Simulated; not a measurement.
Species: Mg III. Configuration: [He] 2s2 2p4 3s2 (not the ground configuration).

Method: non-relativistic Kohn-Sham, r2SCAN, spin-unpolarised, spherical densities, point nucleus; meta-GGA in the generalised Kohn-Sham scheme; computed with a radial shooting solver on a logarithmic mesh with Libxc functionals.

Energy parts (hartree):
total: -194.65620
kinetic: 194.35794
electron-nucleus: -449.56914
Hartree: 75.07001
exchange-correlation: -14.51501

Orbitals (lengths in bohr, moments of r in powers of bohr; <r^-3> diverges for s and p1/2):
| orbital | occ. | eigenvalue (hartree) | <r^2> | <r^-3> | <r^4> |
|---|---|---|---|---|---|
| 1s | 2 | -49.07287 | 0.02302 | - | 0.001377 |
| 2s | 2 | -4.93910 | 0.5057 | - | 0.4642 |
| 2p | 4 | -3.71126 | 0.4703 | 30.53 | 0.4779 |
| 3s | 2 | -0.96993 | 5.206 | - | 41.77 |
| 3p | 0 | -0.71836 | 6.323 | 2.946 | 63.11 |
| 3d | 0 | -0.38461 | 8.571 | 0.1856 | 126.2 |

The highest occupied level is 3s at -26.393 eV. Summed over all electrons, <r^2> = 13.35 bohr^2, which gives a Langevin (diamagnetic) susceptibility term of -10.6 x 10^-6 cm^3/mol. The density falls to 0.001 e/bohr^3 at r = 3.62 bohr. The electron density at the nucleus is 1110 e/bohr^3. Virial ratio -V/T = 2.00153.

Cost: the run behind this took 0.05 s on one thread (processor not recorded).
